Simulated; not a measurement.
Reaction (redistribution): `[F][Ge]([F])([SiH3])[Cl]` + `C[SiH2]NCF` → `[CH3][Ge]([F])([SiH3])[Cl]` + `FCN[SiH2]F`

Calculated with an electronic-structure code (gas phase, PBE0-D4/def2-TZVP geometries, no zero-point term in ΔE). CBS: MP2 limit from def2 TZ/QZ plus the TZ coupled-cluster correction, frozen cores. DFT in def2-TZVPP. For Ge outer-core shells are correlated without core-valence functions, which leaves a few kJ/mol of doubt a bond. Scalar relativity is left out up to krypton. Each species was taken in one conformer, which may not be the lowest.

```
        level  ΔE (kJ/mol)
       PBE-D4        -71.7
       r2SCAN        -75.0
HF/def2-QZVPP        -83.1
MP2/CBS(def2)        -88.5
```

What does CCSD(T)/CBS give? (Estimate.)

The program gave: -85.6 kJ/mol. The listed levels differ from it by 13.9, 10.6, 2.5, -2.9 kJ/mol.

Largest T1 diagnostic among the species: 0.012.

From PBE to PBE0 (25 % exact exchange), in def2-TZVPP and without D4, ΔE moves by −4.8 kJ/mol.

CCSD(T)/CBS has its own doubt, a few kJ/mol and more with outer-core shells, so smaller differences from it don't rank the levels.

Wall-clock times of runs on species here: CCSD(T)/def2-TZVPP single point (4 runs), 3.7 s to 4.9 min each. They ran on 2 to 4 threads of various AMD EPYC and Arm Neoverse processors, plus one NVIDIA H100 GPU for one of the runs. Shared hosts and GPUs; development build.
